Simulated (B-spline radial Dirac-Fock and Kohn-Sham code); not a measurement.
# Subshell photoionisation cross sections of Og against photon energy

System: atomic oganesson in the configuration [Rn] 5f14 6d10 7s2 7p6 (predicted ground configuration).

Level of theory: independent-particle photoionisation in a Dirac-Hartree-Slater potential with a Latter tail, all multipoles, thresholds from Dirac-Fock ΔSCF; an atomic code on a B-spline grid. Values are in kb; a dash marks an energy below the computed threshold.

| hν (eV) | 2p3/2 | 4p1/2 | 4d3/2 | 6p1/2 | 6p3/2 |
| --- | --- | --- | --- | --- | --- |
| 150 | – | – | – | – | 526 |
| 200 | – | – | – | 835 | 254 |
| 300 | – | – | – | 249 | 124 |
| 400 | – | – | – | 107 | 84.2 |
| 600 | – | – | – | 31.7 | 50.7 |
| 800 | – | – | – | 13.4 | 34.8 |
| 1000 | – | – | – | 7.14 | 25.8 |
| 1253.6 | – | – | – | 3.90 | 18.9 |
| 1486.9 | – | – | – | 2.58 | 14.8 |
| 2000 | – | – | – | 1.44 | 9.49 |
| 2984.4 | – | – | 91.2 | 0.843 | 5.02 |
| 4000 | – | 3.79 | 57.1 | 0.614 | 3.05 |
| 5414.7 | – | 3.54 | 32.1 | 0.446 | 1.77 |
| 6000 | – | 3.43 | 25.9 | 0.399 | 1.46 |
| 8047.8 | – | 2.84 | 13.3 | 0.284 | 0.835 |
| 9251.7 | – | 2.53 | 9.53 | 0.238 | 0.634 |
| 12000 | – | 1.93 | 4.94 | 0.166 | 0.372 |
| 15000 | – | 1.44 | 2.70 | 0.119 | 0.230 |
| 17479.3 | – | 1.15 | 1.76 | 0.0935 | 0.164 |
| 22162.9 | – | 0.797 | 0.882 | 0.0630 | 0.0954 |
| 30000 | – | 0.472 | 0.352 | 0.0366 | 0.0463 |
| 40000 | 5.77 | 0.274 | 0.142 | 0.0210 | 0.0226 |
| 59318.2 | 1.87 | 0.122 | 0.0389 | 0.00935 | 0.00805 |
| 80000 | 0.775 | 0.0639 | 0.0142 | 0.00488 | 0.00357 |
| 100000 | 0.398 | 0.0386 | 0.00663 | 0.00295 | 0.00191 |
| 150000 | 0.117 | 0.0151 | 0.00165 | 0.00115 | 0.000605 |
| 200000 | 0.0495 | 0.00760 | 0.000621 | 0.000582 | 0.000265 |

At 200000 eV the multipoles beyond E1 give 53.0 % of 2p3/2, 34.3 % of 4p1/2, 70.6 % of 4d3/2, 34.1 % of 6p1/2, 50.4 % of 6p3/2.
